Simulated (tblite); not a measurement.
C₈H₉, charge +1, singlet, geometry from GFN2-xTB (a state made from the parent by changing its charge); GFN1-xTB with ALPB(water) (tblite).

The tblite input:
```
$ tblite run mol.xyz --method gfn1 --charge 1 --spin 0 --alpb water --json tblite.json --no-restart

# file mol.xyz
17

C     -2.84464279     0.04649701     0.04060644
C     -1.48483725     0.02225562     0.02242319
C     -0.76721335    -1.12416684    -0.46941049
C      0.59476820    -1.13705917    -0.48473511
C      1.33864793    -0.02942992    -0.01831570
C      2.80491693    -0.04042694    -0.03932069
C      0.64740215     1.10710817     0.46627047
C     -0.71265377     1.14338300     0.49109166
H     -3.42911114    -0.79014362    -0.31122033
H     -3.38924429     0.90372228     0.40659655
H     -1.33265729    -1.97290228    -0.82446482
H      1.12585374    -2.00167110    -0.85463579
H      3.21163936    -1.01549099    -0.29212431
H      3.20888197     0.29839456     0.91641367
H      3.16210023     0.68717761    -0.77495889
H      1.22144110     1.95096191     0.82007961
H     -1.23723184     2.01098602     0.86265594
```

What the program printed (banner, timings and long lists left out):

```
xTB calculator
 | screened Coulomb repulsion
 | Coulomb electrostatics
 |  * isotropic Klopman-Ohno-Mataga-Nishimoto electrostatics
 |  * onsite third-order electrostatics
 | DFT-D3(BJ) dispersion correction
 | Interactions (3)
 | [1] alpb/gbsa reaction field model
 | [2] cds contribution to solvation
 | [3] empirical free energy shift and standard state/solvent correction

halogen bonding energy    0.0000000000000E+00 Eh
repulsion energy          3.9184991520191E-01 Eh
dispersion energy        -7.6220441303490E-03 Eh
interaction energy        7.2850112748357E-04 Eh
number of electrons       4.0000000000000E+01 e
integral cutoff           1.9731147476801E+01 bohr

------------------------------------------------------------
  cycle        total energy    energy error   density error
------------------------------------------------------------
      1     -21.30293993703  -2.1687896E+01   6.2926935E-01
      2     -21.31047234239  -7.5324054E-03   3.7588647E-01
      3     -21.29661478369   1.3857559E-02   6.7546042E-02
      4     -21.31252300744  -1.5908224E-02   6.0870282E-03
      5     -21.31265081419  -1.2780675E-04   2.1373019E-03
      6     -21.31266366954  -1.2855350E-05   4.3971211E-04
      7     -21.31266388941  -2.1986910E-07   1.4331883E-04
      8     -21.31266389430  -4.8899693E-09   6.6878398E-05
      9     -21.31266390102  -6.7186114E-09   8.5341120E-06
------------------------------------------------------------

electronic energy        -2.1697620273217E+01 Eh
total energy             -2.1312663901018E+01 Eh

Post processing:
 | Mayer-Wiberg bond orders

[Info] JSON dump of results written to 'tblite.json'
```
